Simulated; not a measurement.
Results of a calculation; reference values are marked as such.
Cm47+, 49 electrons, occupied as [Kr] 4d10 4f3. Level of theory: scalar-relativistic Kohn-Sham, exchange-only LDA, spin-polarised, spherical densities, point nucleus; open shells are filled with parallel spins first (spin-orbit coupling, left out, can overturn this in heavy ions) (a radial shooting solver on a logarithmic mesh with Libxc functionals). Some entries of the table are withheld. Estimate them.

orbital,occ.,eigenvalue (Ry),<r> (bohr),<r^2> (bohr^2)
1s down,1,-9629.991,0.01278,0.0002311
1s up,1,-9629.990,0.01278,0.0002311
2s up,1,-1957.362,0.05365,0.003434
2s down,1,-1957.336,0.05365,0.003434
2p up,3,-1627.849,0.05066,0.003149
2p down,3,-1627.825,0.05065,0.003149
3s up,1,-615.5366,0.1380,0.02180
3s down,1,-615.1113,0.1379,0.02178
3p up,3,-524.7187,0.1429,0.02370
3p down,3,-524.2654,0.1429,0.02368
3d up,5,-452.3177,0.1301,0.01972
3d down,5,-451.9578,0.1300,0.01969
4s up,1,-261.5018,0.2848,0.09133
4s down,1,-260.9220,0.2850,0.09144
4p up,3,-229.6921,0.3031,0.1041
4p down,3,-229.1582,0.3033,0.1042
4d up,5,-201.3256,0.3046,0.1062
4d down,5,-200.7940,0.3049,0.1064
4f up,3,-174.9218,0.2822,0.09036
4f down,0,-174.2887,0.2826,0.09064
5s up,0,-142.2937,0.5052,0.2849
5s down,0,-142.0211,0.5058,0.2856
5p up,0,-128.7188,0.5378,(1)
5p down,0,-128.4745,0.5385,(2)

Answer. 
(1) 5p up <r^2> (bohr^2): 0.3240
(2) 5p down <r^2> (bohr^2): 0.3249

The calculation behind this took 0.3 s (wall time) on one thread (processor not recorded).
